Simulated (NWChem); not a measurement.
CH₆AlFO; SMILES of its parts CO.[F][AlH2]

```xyz
10

Al     0.6994    -0.8461    -0.0002
H      1.4778    -0.8134    -1.3893
H      1.4790    -0.8113     1.3882
F     -0.7927    -1.6602     0.0006
C     -0.1024     2.2221     0.0000
O     -0.3540     0.8282    -0.0006
H     -0.5182     2.6940    -0.9027
H      0.9865     2.3545     0.0017
H     -0.5209     2.6936     0.9017
H     -1.2904     0.5830    -0.0023
```
Atoms are numbered in this order, from 1.

This is a stationary point of PBE0/def2-SVP (NWChem), point group Cs. 

**Question.** Is it a minimum? If not, what does it relax to?

**Answer.** No. It has an imaginary frequency of 90i cm⁻¹. Following that mode (on a finer grid) lowers the energy by 0.8 kcal/mol and ends, with real frequencies alone, at point group C1:
```xyz
10

Al     0.6759    -0.8047    -0.0089
H      1.3977    -0.3739    -1.3656
H      1.4796    -1.2267     1.2942
F     -0.8562    -1.5266    -0.1934
C     -0.0899     2.1474    -0.1421
O     -0.3028     0.8695     0.4489
H     -0.2283     2.1111    -1.2333
H      0.9443     2.4380     0.0780
H     -0.7712     2.8834     0.3072
H     -1.2140     0.5567     0.3220
```
